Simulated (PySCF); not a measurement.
Work out the structure from these simulated measurements.

Elements present: C, F, H and O. Monoisotopic mass: 128.0085 u.

| Quantity | Value |
| --- | --- |
| Dipole | 1.13 D [PBE0/def2-SVPD] |
| Triplet | lowest triplet excitation (Tamm–Dancoff): 9.00 eV [TDA PBE0/def2-SVPD] |
| UV, strongest line | among the 6 lowest singlet transitions: S6 at 10.12 eV (123 nm, f = 0.048) [TDDFT PBE0/def2-SVPD] |
| 1H NMR | chemical shifts (computed TMS as zero) by class: 6.87 (1 H), 6.33 (1 H), 6.22 (1 H) ppm [GIAO PBE0/pcSseg-1] |
| 13C NMR | chemical shifts (computed TMS as zero) by class: 127.2 (1 C), 116.9 (1 C), 116.6 (1 C) ppm [GIAO PBE0/pcSseg-1] |
| NMR, other nuclei | isotropic shieldings of nuclei other than C and H, by class: 172 (1 O), 174 (1 O), 251 (1 F), 322 (1 F), 326 (1 F) ppm [GIAO PBE0/pcSseg-1] |
| Rotational structure | rotational constants A, B, C: 2.998, 2.078, 1.527 GHz [GFN2-xTB] |
| Polarisability | 44.2 au [PBE0/def2-SVPD] |
| UV, first state | lowest singlet excitation: 9.43 eV (131 nm, f = 0.010) [TDDFT PBE0/def2-SVPD] |

Gas-phase values; electronic properties from PySCF, density fitting. Levels stand in brackets. The structure is a single GFN2-xTB conformer in the gas phase; no vibrational or solvent corrections. NMR values are class means; diastereotopic atoms form classes of their own.

Question: Which formula fits the mass and the elements?

Answer: C3H3F3O2 (calculated 128.0085). No other formula that holds each of these elements comes within 0.0003 u with a fitting electron parity and a possible valence count.

Question: What is the compound? Reason from the data.

Answer: Numbering: `[F:1][CH:2]1[O:3][C@@H:4]([F:5])[C@H:6]([F:7])[O:8]1`. Its formula, C3H3F3O2, gives 1 degree of unsaturation: 1 ring and 0 π bonds in the structure found. 3 carbons fall into 3 classes; from least to most shielded: sp3 carbon bearing two oxygens [C2] (127.2 ppm), sp3 C–F carbon [C4] (116.9 ppm), sp3 C–F carbon [C6] (116.6 ppm). Hydrogen classes from least to most shielded: 1 H on an sp3 carbon bearing two oxygens, C2 (6.87 ppm), 1 H on an sp3 C–F carbon, C4 (6.33 ppm), 1 H on an sp3 C–F carbon, C6 (6.22 ppm). The other shieldings belong to: 172 ppm, cyclic ether oxygen [O8]; 174 ppm, cyclic ether oxygen [O3]; 251 ppm, alkyl fluorine [F1]; 322 ppm, alkyl fluorine [F7]; 326 ppm, alkyl fluorine [F5]. The optimised geometry has point group C1 and is an asymmetric top. Structure: `FC1O[C@@H](F)[C@H](F)O1`. Computed isomers that give other values at the same levels: `O=C(O)CC(F)(F)F` (rotational constant A: 3.763 GHz; this holds for the one conformer computed); `COC(=O)C(F)(F)F` (rotational constant A: 3.617 GHz; this holds for the one conformer computed); `O=COCC(F)(F)F` (13C chemical shifts (computed TMS as zero) by class: 164.4 (1 C), 131.7 (1 C), 61.8 (1 C) ppm). The assignments are read from this structure; whether some other isomer fits the data as well wasn't checked. The mirror image fits equally.

Run times: 5 timed runs behind this (inputs of 11 atoms) needed 13 to 38 s of wall time each (median 29 s), on one thread of Arm Neoverse V2 (where recorded). Of these: PBE0/pcSseg-1 NMR shielding (2 runs), 13 to 16 s each; TDDFT PBE0/def2-SVPD, 29 s. This isn't a like-for-like benchmark. Some hosts were shared, so the times are rough.
